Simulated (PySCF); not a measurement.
Substituent effects on chemical shifts

Parent skeleton `[O:1]=[C:2]=[C:3]([CH:4]=[O:5])[CH2:6][SiH3:7]`; one hydrogen on atom 6 is replaced by X. Hydrogens on one atom are averaged.

Calculated, not measured (PySCF 2.14.0 with density-fitted response routines): GFN2-xTB structure, σ from GIAO-PBE0/pcSseg-1. One conformer, no solvent model, no relativistic terms, fast rotation and ring inversion assumed for equivalent nuclei.

References, each an isolated molecule treated in the same way: $^{17}$O against H2O; $^{13}$C, $^{29}$Si, $^{1}$H against TMS.

Parent (X = H): O1 420.3, C2 210.5, C3 49.4, C4 186.2, O5 647.6, C6 4.1, Si7 -72.1, H(C4) 10.01, H(C6) 1.53 ppm. Effects are Δδ = δ(X) − δ(H), positive for deshielding.

Known members:
```json
{"X": "CH2CN", "O1": "-17.8", "C2": "-10.5", "C3": "+2.0", "C4": "+3.3", "O5": "-75.9", "C6": "+18.5", "Si7": "-4.3", "H(C4)": "-0.33", "H(C6)": "+0.56"}
{"X": "CHCl2", "O1": "-17.9", "C2": "-12.2", "C3": "+6.6", "C4": "+2.8", "O5": "-66.4", "C6": "+35.3", "Si7": "+2.8", "H(C4)": "-0.45", "H(C6)": "+0.79"}
{"X": "ethynyl", "O1": "+9.3", "C2": "-2.4", "C3": "+9.9", "C4": "-0.9", "O5": "-8.8", "C6": "+4.4", "Si7": "+12.7", "H(C4)": "-0.07", "H(C6)": "+1.44"}
{"X": "OCH3", "O1": "-31.5", "C2": "-17.1", "C3": "-3.7", "C4": "+5.2", "O5": "-2.8", "C6": "+66.3", "Si7": "+6.6", "H(C4)": "-0.50", "H(C6)": "+2.40"}
{"X": "CH2F", "O1": "-1.0", "C2": "-1.9", "C3": "+5.9", "C4": "-0.8", "O5": "-14.6", "C6": "+19.3", "Si7": "+4.1", "H(C4)": "-0.05", "H(C6)": "+0.67"}
```

Four more derivatives gave (Δδ, ppm):
```csv
compound,O1,C2,C3,C4,O5,C6,Si7,H(C4),H(C6)
1,-0.5,-4.6,+12.3,+0.0,-6.2,+55.6,+15.2,-0.06,+2.63
2,-16.3,-12.1,+6.5,+3.4,-89.3,+27.7,-8.9,-0.53,+0.75
3,+5.6,+1.6,+8.0,+0.6,-2.3,+15.7,+10.3,-0.03,+0.33
4,+4.0,-4.6,+14.6,-0.2,-5.6,+58.6,+4.4,-0.15,+2.88
```

Question: Their substituents are CH2Cl, N=CH2, OSiH3, nPr. Which is which?

Answer: 1: X = N=CH2 (C=N[C@H]([SiH3])C(=C=O)C=O); 2: X = CH2Cl (O=C=C(C=O)[C@H]([SiH3])CCl); 3: X = nPr (CCC[C@@H]([SiH3])C(=C=O)C=O); 4: X = OSiH3 (O=C=C(C=O)[C@@H]([SiH3])O[SiH3]).

Unscaled 17O shifts of doubly bonded oxygen tend to come out too high, by tens of ppm or more. Experimental scales use liquid or dissolved standards, which lie at an offset from isolated H2O (liquid H2O: subtract about 36 ppm).

Cost: 10 timed runs behind this (PBE0/pcSseg-1 NMR shielding; inputs of 13 to 22 atoms) took 18 to 78 s of wall time each (median 47 s), on one thread of Arm Neoverse V2 or Intel Xeon Platinum 8259CL. The hosts were shared with other jobs.
